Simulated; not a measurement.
Problem. The astatine ion At2+, [Hg] 6p3. Calculated with a radial shooting solver on a logarithmic mesh with Libxc functionals: non-relativistic Kohn-Sham, PBE, spin-polarised, spherical densities, point nucleus. Every spin shell is full or empty, so the densities are truly spherical. Functionals are evaluated on that one density, not self-consistently. Rank these exchange functionals by their error against the exact value of the orbitals, and give that value: LDA, PBE, RPBE, PW91, PW86, WC, AM05, EV93, SCAN, Tao-Mo, TASK, MVS.

Solution. Exact: -379.775 hartree. From best to worst, with 100 (|E| - |E exact|)/|E exact| (equal figures are ties): PW91 +0.01, SCAN +0.02, MVS +0.05, RPBE -0.26, PBE -0.37, PW86 -0.44, EV93 -0.56, WC -0.64, Tao-Mo -0.86, TASK -1.79, AM05 -3.55, LDA -3.73.

The calculation behind this took 0.25 s of wall time on one thread (processor not recorded).
